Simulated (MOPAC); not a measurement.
MOPAC input (PM3):

```
PM3 FORCE THERMO(298,298) PRECISE LET GEO-OK AUX(PRECISION=9) THREADS=1
HLiO

Li   -0.00000000 1   -0.00000000 1   -1.25866091 1
O     0.00000000 1    0.00000000 1    0.31758675 1
H    -0.00000000 1   -0.00000000 1    1.25029121 1
```

From the last part of the output:

```
     H    3   0.290643   8.985522   9.246274

          HEAT OF FORMATION =     -49.153323 KCALS/MOLE

          ZERO POINT ENERGY       8.810 KCAL/MOL

           NORMAL COORDINATE ANALYSIS (Total motion = 1 Angstrom)

   Root No.       1         2         3         4

                 1 Pi      1 Pi      1 Sig     2 Sig

                 541.9     541.9    1015.6    4063.2

   x Li    1    0.0000    0.0000    0.5544   -0.0014
   y Li    1    0.0724   -0.0022    0.0000    0.0000
   z Li    1    0.0022    0.0724   -0.0000    0.0000
   x  O    2   -0.0000   -0.0000   -0.2267   -0.0586
   y  O    2   -0.0845    0.0026   -0.0000   -0.0000
   z  O    2   -0.0026   -0.0845    0.0000   -0.0000
   x  H    3    0.0000    0.0000   -0.2189    0.9400
   y  H    3    0.8426   -0.0257    0.0000    0.0000
   z  H    3    0.0257    0.8426   -0.0000   -0.0000

           MASS-WEIGHTED COORDINATE ANALYSIS (NORMAL COORDINATES)

   Root No.       1         2         3         4

                 1 Pi      1 Pi      1 Sig     2 Sig

                 541.9     541.9    1015.6    4063.2

   x Li    1   -0.0000    0.0000    0.8427   -0.0037
   y Li    1    0.2050   -0.0003    0.0000    0.0000
   z Li    1    0.0003    0.2050   -0.0000    0.0000
   x  O    2    0.0000   -0.0000   -0.5232   -0.2411
   y  O    2   -0.3631    0.0005   -0.0000   -0.0000
   z  O    2   -0.0005   -0.3631    0.0000   -0.0000
   x  H    3   -0.0000    0.0000   -0.1268    0.9705
   y  H    3    0.9089   -0.0013    0.0000    0.0000
   z  H    3    0.0013    0.9089   -0.0000   -0.0000

          DESCRIPTION OF VIBRATIONS

 VIBRATION          2    1Pi         ATOM PAIR     ENERGY CONTRIBUTION    RADIAL
 FREQUENCY           541.87         O 2 -- H 3         +96.8% ( 95.8%)      0.0%
 TRANSITION DIPOLE   0.7001         Li1 -- O 2          +3.2% ( 17.4%)      0.0%
 TRAVEL (Ang.)       0.3567
 REDUCED MASS        0.9783
 EFFECTIVE MASS      2.1561
 FORCE CONSTANT      0.1692

 VIBRATION          3    1Sig        ATOM PAIR     ENERGY CONTRIBUTION    RADIAL
 FREQUENCY          1015.58         Li1 -- O 2         +93.5% (110.0%)    100.0%
 TRANSITION DIPOLE   2.8778         O 2 -- H 3          +6.5% ( 29.0%)    100.0%
 TRAVEL (Ang.)       0.1189
 REDUCED MASS        4.6994
 EFFECTIVE MASS     11.1182
 FORCE CONSTANT      2.8558

 VIBRATION          4    2Sig        ATOM PAIR     ENERGY CONTRIBUTION    RADIAL
 FREQUENCY          4063.25         O 2 -- H 3         +99.6% (100.0%)    100.0%
 TRANSITION DIPOLE   0.3058         Li1 -- O 2          +0.4% (  6.6%)    100.0%
 TRAVEL (Ang.)       0.1323
 REDUCED MASS        0.9482
 EFFECTIVE MASS      1.3968
 FORCE CONSTANT      9.2232

      SYMMETRY NUMBER FOR POINT-GROUP C*v =  1

          SYSTEM IS A GROUND STATE

 HLiO

          MOLECULE IS LINEAR

          THERE ARE  4 GENUINE VIBRATIONS IN THIS SYSTEM
          THIS THERMODYNAMICS CALCULATION IS LIMITED TO
          MOLECULES WHICH HAVE NO INTERNAL ROTATIONS

                    CALCULATED THERMODYNAMIC PROPERTIES
                                          *
   TEMP. (K)   PARTITION FUNCTION   H.O.F.    ENTHALPY  HEAT CAPACITY ENTROPY
                                   KCAL/MOL   CAL/MOLE    CAL/K/MOL  CAL/K/MOL

 298.00  VIB.     0.1173D+01                   266.0062     2.6737     1.2090
         ROT.     0.1713D+03                   592.1869     1.9872    12.2086
         INT.     0.2009D+03                   858.1931     4.6609    13.4176
         TRA.     0.1133D+27                  1480.4672     4.9680    35.4552
         TOT.                      -49.153    2338.6603     9.6289    48.8728

   *: NOTE: HEATS OF FORMATION ARE RELATIVE TO THE
            ELEMENTS IN THEIR STANDARD STATE AT 298K
              (=  Standard Enthalpy of Formation).

            Hvib:  Zero-point energy is not included.
                   frequencies of less than zero cm-1 are not included.
            Hrot = (3/2)RT
            Htra = (3/2)RT + pV = (5/2)RT

            Heat capacity is Cp, not Cv

          For more information, see: HTTP://OpenMOPAC.net/Manual/thermochemistry.html

           FORCE CONSTANT IN CARTESIAN COORDINATES (Millidynes/A)

    ATOM   CHEMICAL       X               Y               Z
   NUMBER   SYMBOL  FORCE CONSTANT  FORCE CONSTANT  FORCE CONSTANT

      1      Li        2.996014        0.050681        0.050681
      2       O       11.711484        0.365921        0.365921
      3       H        9.243839        0.143894        0.143894

 **********************
 *                    *
 * JOB ENDED NORMALLY *
 *                    *
 **********************

 == MOPAC DONE ==
```
